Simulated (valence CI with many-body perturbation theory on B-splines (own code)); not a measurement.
## Rn IV: electric-dipole lines

Level of theory: configuration interaction combined with many-body perturbation theory (CI+MBPT): five valence electrons over a frozen Dirac-Fock core [Xe] 4f14 5d10, radial functions for each j: 9 s, 9 p, 8 d, 6 f, 3 g, 1 h, with the one-electron correlation potential Σ1 (screened to all orders), the two-electron term Σ2, the three-electron term Σ3, Breit, model QED; selected single and double excitations, second order for the rest, scaled by the run's own slope (own B-spline code, finite nucleus).

No measured levels were compared; by estimate levels hold to about 250 cm⁻¹ or 0.2 % of their energy and the worst to 1 %, as in measured heavy ions of charge 2 to 7; those with d or f electrons hold less well. Core correlation moves these levels by up to 12000 cm⁻¹, and in measured spectra 5 to 20 % of such shifts remained as error; rates that hang on mixing are uncertain with them. Among the levels kept, up to 850 cm⁻¹ of a level comes from second order outside the variational space, and about a tenth of that is noise between levels of different J, which matters for small intervals.

Lines 51 to 100 of 215 in falling wavelength, among levels below 24.724 eV, chosen from the strongest by gf and those to the six lowest levels. Wavelengths and rates use the calculated energies, so an error of 300 cm⁻¹ moves a line at 272.1 nm by 0.82 % and its rate by three times that or more. Electric multipoles are in the length gauge, E1 and E2 with the static RPA response of the core. Weak lines are less certain than strong ones. Lines between different terms over intervals too small for the method are left out, as are lines whose strength nearly cancels. The highest levels of a list are the least certain.

Levels are named by their leading jj configuration (3d3/2^4 stands for four electrons in 3d with j = 3/2), which in mixed levels can hold well under half, so a name can repeat and another be missing. Letters in brackets count levels of one name in rising energy.

```
λ vac (nm)                               Upper                               Lower   A (s⁻¹)  S (a.u.)
     272.1      (6s^2 6p1/2 6p3/2 7p1/2) J=1/2  (6s^2 6p1/2 6p3/2 6d3/2) J=1/2 [a]  1.55e+08  3.09e+00
     272.0  (5f5/2 6s^2 6p1/2 6p3/2) J=5/2 [b]     (6s^2 6p1/2 6p3/2 7s) J=3/2 [a]  2.75e+07  1.64e+00
     269.4  (6s^2 6p1/2 6p3/2 7p1/2) J=3/2 [a]  (6s^2 6p1/2 6p3/2 6d5/2) J=3/2 [a]  2.72e+07  1.05e+00
     267.0          (6s^2 6p1/2^2 7p1/2) J=1/2          (6s^2 6p1/2^2 6d3/2) J=3/2  3.62e+08  6.81e+00
     265.9  (6s^2 6p1/2 6p3/2 7p1/2) J=3/2 [b]         (6s^2 6p1/2 6p3/2 7s) J=1/2  1.68e+07  6.24e-01
     264.9  (5f7/2 6s^2 6p1/2 6p3/2) J=7/2 [b]  (6s^2 6p1/2 6p3/2 6d5/2) J=5/2 [a]  7.96e+07  5.84e+00
     264.9      (5f5/2 6s^2 6p1/2 6p3/2) J=3/2  (6s^2 6p1/2 6p3/2 6d3/2) J=3/2 [a]  3.59e+07  1.32e+00
     264.7  (6s^2 6p1/2 6p3/2 7p1/2) J=3/2 [b]     (6s^2 6p1/2 6p3/2 7s) J=3/2 [a]  4.53e+07  1.66e+00
     264.7      (5f5/2 6s^2 6p1/2 6p3/2) J=3/2  (6s^2 6p1/2 6p3/2 6d3/2) J=1/2 [a]  9.81e+07  3.59e+00
     264.4          (5f5/2 6s^2 6p1/2^2) J=5/2          (6s^2 6p1/2^2 6d3/2) J=3/2  1.85e+08  1.01e+01
     264.4      (5f7/2 6s^2 6p1/2 6p3/2) J=5/2  (6s^2 6p1/2 6p3/2 6d5/2) J=3/2 [a]  1.14e+08  6.23e+00
     264.3          (5f7/2 6s^2 6p1/2^2) J=7/2      (6s^2 6p1/2^2 6d5/2) J=5/2 [a]  1.26e+08  9.20e+00
     261.0      (6s^2 6p1/2 6p3/2 7p1/2) J=5/2      (6s^2 6p1/2 6p3/2 6d3/2) J=7/2  1.68e+08  8.83e+00
     259.7  (6s^2 6p1/2 6p3/2 7p1/2) J=3/2 [a]  (6s^2 6p1/2 6p3/2 6d3/2) J=3/2 [a]  2.85e+07  9.87e-01
     259.5  (6s^2 6p1/2 6p3/2 7p1/2) J=3/2 [a]  (6s^2 6p1/2 6p3/2 6d3/2) J=1/2 [a]  1.81e+07  6.26e-01
     255.2  (5f7/2 6s^2 6p1/2 6p3/2) J=7/2 [b]      (6s^2 6p1/2 6p3/2 6d3/2) J=7/2  3.28e+07  2.15e+00
     254.7  (6s^2 6p1/2 6p3/2 7p1/2) J=3/2 [b]  (6s^2 6p1/2 6p3/2 6d5/2) J=5/2 [a]  8.59e+07  2.80e+00
     254.3  (6s^2 6p1/2 6p3/2 7p1/2) J=3/2 [a]  (6s^2 6p1/2 6p3/2 6d3/2) J=5/2 [a]  2.12e+08  6.90e+00
     253.6  (6s^2 6p1/2 6p3/2 7p1/2) J=3/2 [c]     (6s^2 6p1/2 6p3/2 7s) J=3/2 [a]  2.71e+07  8.73e-01
     249.9      (5f7/2 6s^2 6p1/2 6p3/2) J=5/2  (6s^2 6p1/2 6p3/2 6d3/2) J=5/2 [a]  1.05e+07  4.84e-01
     246.3          (6s^2 6p1/2^2 7p3/2) J=3/2             (6s^2 6p1/2^2 7s) J=1/2  5.09e+08  1.50e+01
     246.3          (6s^2 6p1/2^2 6d3/2) J=3/2                (6s^2 6p3/2^3) J=3/2  3.90e+04  1.15e-03
     246.3      (6s^2 6p1/2 6p3/2 7p1/2) J=5/2  (6s^2 6p1/2 6p3/2 6d5/2) J=7/2 [a]  5.92e+07  2.62e+00
     238.3  (5f5/2 6s^2 6p1/2 6p3/2) J=5/2 [b]  (6s^2 6p1/2 6p3/2 6d5/2) J=7/2 [a]  3.36e+07  1.35e+00
     230.2      (6s^2 6p1/2 6p3/2 7p1/2) J=5/2  (6s^2 6p1/2 6p3/2 6d3/2) J=5/2 [a]  7.73e+07  2.79e+00
     228.3      (6s^2 6p1/2^2 6d5/2) J=5/2 [a]                (6s^2 6p3/2^3) J=3/2  1.25e+05  4.40e-03
     227.3  (5f5/2 6s^2 6p1/2 6p3/2) J=5/2 [b]  (6s^2 6p1/2 6p3/2 6d3/2) J=3/2 [a]  3.92e+07  1.36e+00
     223.2  (5f5/2 6s^2 6p1/2 6p3/2) J=5/2 [b]  (6s^2 6p1/2 6p3/2 6d3/2) J=5/2 [a]  1.90e+07  6.25e-01
     222.3  (5f5/2 6s^2 6p1/2 6p3/2) J=5/2 [a]          (6s 6p1/2^2 6p3/2^2) J=3/2  7.62e+07  2.48e+00
     222.2  (6s^2 6p1/2 6p3/2 7p1/2) J=3/2 [b]  (6s^2 6p1/2 6p3/2 6d3/2) J=3/2 [a]  6.28e+07  1.36e+00
     221.1          (6s^2 6p1/2^2 7p3/2) J=3/2      (6s^2 6p1/2^2 6d5/2) J=5/2 [a]  2.81e+08  5.99e+00
     211.6      (6s^2 6p1/2 6p3/2 7p1/2) J=1/2          (6s 6p1/2^2 6p3/2^2) J=3/2  1.38e+08  1.29e+00
     210.6  (6s^2 6p1/2 6p3/2 7p1/2) J=3/2 [c]  (6s^2 6p1/2 6p3/2 6d3/2) J=5/2 [a]  2.00e+07  3.69e-01
     207.0      (5f5/2 6s^2 6p1/2 6p3/2) J=3/2          (6s 6p1/2^2 6p3/2^2) J=3/2  3.01e+07  5.27e-01
     206.5          (6s^2 6p1/2^2 7p3/2) J=3/2          (6s^2 6p1/2^2 6d3/2) J=3/2  6.17e+07  1.07e+00
     206.5             (6s^2 6p1/2^2 7s) J=1/2                (6s^2 6p3/2^3) J=3/2  4.39e+03  3.81e-05
     183.3  (5f5/2 6s^2 6p1/2 6p3/2) J=5/2 [b]          (6s 6p1/2^2 6p3/2^2) J=3/2  4.33e+07  7.90e-01
     183.0      (6s^2 6p1/2^2 6d5/2) J=5/2 [b]                (6s^2 6p3/2^3) J=3/2  1.37e+04  2.49e-04
     180.0  (6s^2 6p1/2 6p3/2 7p1/2) J=3/2 [b]          (6s 6p1/2^2 6p3/2^2) J=3/2  8.32e+07  9.58e-01
     179.9  (6s^2 6p1/2 6p3/2 7p1/2) J=3/2 [c]          (6s 6p1/2^2 6p3/2^2) J=1/2  9.76e+07  1.12e+00
     177.4  (5f7/2 6s^2 6p1/2 6p3/2) J=7/2 [a]      (6s^2 6p1/2^2 6d5/2) J=5/2 [b]  6.35e+07  1.40e+00
     161.2      (6s^2 6p1/2 6p3/2 7p1/2) J=5/2      (6s^2 6p1/2^2 6d5/2) J=5/2 [b]  2.18e+07  2.71e-01
     159.0  (5f7/2 6s^2 6p1/2 6p3/2) J=7/2 [b]      (6s^2 6p1/2^2 6d5/2) J=5/2 [b]  4.79e+07  7.60e-01
     157.8  (5f5/2 6s^2 6p1/2 6p3/2) J=5/2 [b]      (6s^2 6p1/2^2 6d5/2) J=5/2 [b]  5.52e+07  6.42e-01
     157.5          (6s 6p1/2^2 6p3/2^2) J=3/2                (6s^2 6p3/2^3) J=3/2  8.21e+05  6.33e-03
     153.5          (6s 6p1/2^2 6p3/2^2) J=1/2                (6s^2 6p3/2^3) J=3/2  3.95e+06  1.41e-02
     151.4  (6s^2 6p1/2 6p3/2 7p1/2) J=3/2 [c]      (6s^2 6p1/2^2 6d5/2) J=5/2 [b]  5.62e+07  3.85e-01
     148.8  (5f7/2 6s^2 6p1/2 6p3/2) J=7/2 [a]      (6s^2 6p1/2^2 6d5/2) J=5/2 [a]  3.57e+07  4.65e-01
     147.3  (5f5/2 6s^2 6p1/2 6p3/2) J=5/2 [a]          (6s^2 6p1/2^2 6d3/2) J=3/2  5.71e+06  5.40e-02
     144.0      (5f7/2 6s^2 6p1/2 6p3/2) J=5/2      (6s^2 6p1/2^2 6d5/2) J=5/2 [a]  2.48e+07  2.19e-01
```

Time and hardware: the run behind this took 15 min of wall time on one thread of Intel Xeon at 2.3 GHz. The host was shared with other jobs.
